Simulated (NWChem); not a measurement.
C$_{2}$HCl$_{2}$ cation

```xyz
5

Cl    -0.1975    -2.0631     0.0000
C      0.3004    -0.5841     0.0000
C      0.7329     0.6412     0.0000
Cl    -0.2749     1.9971     0.0000
H      1.8318     0.7794     0.0000
```
Atoms are numbered in this order, from 1.

Computed with NWChem. Pople sets run with spherical d functions. Coordinates come from a PBE0/def2-SVP optimisation.

For level KT2/6-31G*:

```
Quantity                      Value
---------------------------  ------
highest occupied level (eV)  -12.63
orbital gap (eV)               1.39
```

Question: How do the values read with level B3LYP/6-31G* instead?

Answer: 
| Property | Value |
|---|---|
| highest occupied level (eV) | -13.57 |
| orbital gap (eV) | 3.09 |
